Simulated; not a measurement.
The neptunium ion Np64+, configuration [Ar] 3d10 4s1.

Calculated with a radial shooting solver on a logarithmic mesh with Libxc functionals: scalar-relativistic Kohn-Sham, PBE, spin-polarised, spherical densities, finite nucleus; open shells are filled with parallel spins first (spin-orbit coupling, left out, can overturn this in heavy ions); Fermi nuclear charge, rms radius 5.7436 fm.

Energy parts (Ry):
total: -50250.6977
kinetic: 60410.6109
electron-nucleus: -117599.7677
Hartree: 7585.0544
exchange-correlation: -646.5953

Orbitals (lengths in bohr, moments of r in powers of bohr; r(90%) holds 90 % of the orbital's charge):
orbital  occ.  eigenvalue (Ry)  r(90%)      <r^2>
1s up       1        -9049.275  0.0249  0.0002540
1s down     1        -9049.133  0.0249  0.0002540
2s up       1        -1937.567  0.0879   0.003771
2s down     1        -1937.479  0.0879   0.003771
2p up       3        -1655.988  0.0859   0.003381
2p down     3        -1655.902  0.0859   0.003381
3s up       1        -695.1807   0.209    0.02331
3s down     1        -695.0223   0.209    0.02330
3p up       3        -616.1036   0.218    0.02472
3p down     3        -615.9330   0.218    0.02470
3d up       5        -551.8569   0.203    0.02024
3d down     5        -551.7103   0.203    0.02023
4s up       1        -347.8200   0.395    0.08815
4s down     0        -347.1385   0.395    0.08802

The highest occupied level is 4s up at -4732.3 eV. For comparison, the ionisation energy in NIST's Atomic Spectra Database is 4744 eV (theoretical). In exact Kohn-Sham theory the highest level is minus the ionisation energy; the functional's error, spin-orbit coupling or QED terms that a run lacks, the filling of open shells and the uncertainty of a tabulated value can all part the two.

Time and hardware: the run behind this took 0.14 s on one thread (processor not recorded).
